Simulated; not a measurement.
The numbers below are computed, except where a source is named.
Initial-state core-level shifts of neutral roentgenium when its valence configuration changes from [Rn] 5f14 6d10 7s1. Code: a radial shooting solver on a logarithmic mesh with Libxc functionals. Model: scalar-relativistic Kohn-Sham, PBE, spin-unpolarised, spherical densities, finite nucleus; Fermi nuclear charge, rms radius 6.05 fm (estimated from 0.836 A^(1/3) + 0.57 fm). Shifts are changes of the shell-averaged eigenvalues in eV (positive: less bound); the change of the density at the nucleus, which sets a Mossbauer isomer shift, is in e/bohr^3, on a base of 3.697e+07.

valence                     1s       2p       3d       5d  density at nucleus
5f14 6d9 7s2            -1.616   -1.721   -1.705   -1.678               +1575
5f14 6d9.5 7s1 7p0.5    -2.170   -2.193   -2.190   -2.185                 +91
5f14 6d9.5 7p1.5        -4.531   -4.498   -4.506   -4.512               -1415
5f13 6d10 7s2           -9.753  -10.342  -11.108   -8.998               +2359
5f14 6d9 7s1 7p1        -4.242   -4.292   -4.285   -4.269                +182
5f13.5 6d9.5 7s2        -5.664   -6.008   -6.378   -5.333               +1965
5f14 6d10 7s0.5 7p0.5   -1.370   -1.340   -1.345   -1.353                -688
5f14 6d10 7p1           -2.580   -2.521   -2.532   -2.547               -1425
5f14 6d7.5 7p3.5       -12.402  -12.518  -12.498  -12.414               -1340

Run times: 10 timed runs behind this took 0.27 to 0.39 s of wall time each (median 0.31 s), on one thread (processor not recorded).
